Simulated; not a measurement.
W(NCH)(CO)5 (C6HNO5W). The state is a singlet with charge 0. Geometry r2SCAN-D4/def2-SVP, basis def2-TZVP.

```xyz
14

W     0.1861    0.2549   -0.0479
N    -1.0707   -1.4685    0.2754
C    -1.7475   -2.3962    0.4492
H    -2.3764   -3.2577    0.6105
C     1.3609    1.8672   -0.3494
O     2.0340    2.7911   -0.5218
C     1.3428   -0.8227   -1.3814
O     2.0007   -1.4035   -2.1272
C    -0.9566    1.3518    1.2819
O    -1.5788    1.9815    2.0187
C     1.4195   -0.3397    1.5021
O     2.1198   -0.6522    2.3613
C    -1.0341    0.8673   -1.6016
O    -1.6998    1.2267   -2.4699
```

```
run  HOMO (eV)  LUMO (eV)
  A      -5.62      -2.70
  B      -5.75      -2.60
  C      -5.90      -2.98
  D      -6.04      -2.29
  E      -6.37      -1.86
```

In the def2 sets W takes a core potential; there is no spin–orbit coupling.

**Question.** The runs used LDA (SPW92), PBE, PBE0, r2SCAN, r2SCANh. Estimate which is which.

**Answer.** A PBE (0 % exact exchange); B r2SCAN (0 % exact exchange); C LDA (SPW92) (0 % exact exchange); D r2SCANh (10 % exact exchange); E PBE0 (25 % exact exchange). Exact exchange lowers occupied and raises empty levels; among semilocal functionals meta-GGAs tend to open the gap a little, and such runs are hard to tell apart. The gap grows from 2.92 eV (LDA (SPW92)) to 4.51 eV (PBE0).

Time and hardware: 5 timed runs behind this (inputs of 14 atoms) needed 2 to 11 s of wall time each (median 4.7 s), on 6 threads of Intel Xeon 6975P-C. Among them: r2SCAN-D4/def2-TZVP single point, 4.7 s. Launch command: `dft run in.yaml --threads 6 --pin off --events-out ev --progress --plain --max-ram 7833MiB`. The hosts were shared, and the program was a development build.
